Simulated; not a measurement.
Ionisation ladder of dubnium, from Db I to Db XII. Each ion is in the ground configuration listed by NIST, and IE = E(next ion) - E(this ion). All-electron calculation, scalar-relativistic Kohn-Sham, r2SCAN, spin-unpolarised, spherical densities, finite nucleus; meta-GGA in the generalised Kohn-Sham scheme; Fermi nuclear charge, rms radius 5.96 fm (estimated from 0.836 A^(1/3) + 0.57 fm). Program: a radial shooting solver on a logarithmic mesh with Libxc functionals.

species      configuration  E (hartree)  IE, Delta-SCF (eV)  -e(HOMO) (eV)  HOMO  <r> HOMO (bohr)  IE, NIST (eV)    kind  error (eV)
Db I     [Rn] 5f14 6d3 7s2  -39453.1056               6.602          2.880    6d             2.54            6.8  theory      -0.198
Db II    [Rn] 5f14 6d2 7s2  -39452.8630              16.956         10.609    6d             2.28             14  theory      +2.956
Db III   [Rn] 5f14 6d2 7s1  -39452.2398              24.049         18.546    6d             2.15             23  theory      +0.949
Db IV        [Rn] 5f14 6d2  -39451.3561              32.275         27.041    6d             2.05             33  theory      -0.725
Db V         [Rn] 5f14 6d1  -39450.1700              43.236         37.666    6d             1.94             43  theory      +0.236
Db VI            [Rn] 5f14  -39448.5811              87.533         77.269    5f            0.885             86  theory      +1.533
Db VII           [Rn] 5f13  -39445.3643              108.65         97.883    5f            0.865             99  theory        +9.7
Db VIII          [Rn] 5f12  -39441.3715              130.73         119.50    5f            0.847            126  theory        +4.7
Db IX            [Rn] 5f11  -39436.5674              153.69         142.04    5f            0.830            145  theory        +8.6
Db X             [Rn] 5f10  -39430.9194              177.48         163.06    6p             1.24            172  theory        +5.5
Db XI             [Rn] 5f9  -39424.3970              202.06         182.91    6p             1.22            196  theory        +6.1
Db XII            [Rn] 5f8  -39416.9715              227.37         203.32    6p             1.20            221  theory        +6.5

Reference values: NIST Atomic Spectra Database (exp. = measured, semi-emp. = semi-empirical, theory = theoretical value adopted there). Errors are taken from the NIST values before rounding. The ionisation energy per charge of the ion left behind rises most, in proportion, at Db VI ([Rn] 5f14), from 8.647 to 14.589 eV. Spin polarisation and multiplet splitting are left out, so open shells lie too high by an amount that depends on their filling. Spin-orbit splitting is averaged out at the scalar-relativistic level.

Beside tabulated values, note that spin-unpolarised runs miss the spin-polarisation part of the exchange energy of open shells, and scalar-relativistic runs lack spin-orbit coupling.

Cost: 13 timed runs behind this took 0.1 to 2.2 s of wall time each (median 0.11 s), on one thread (processor not recorded).
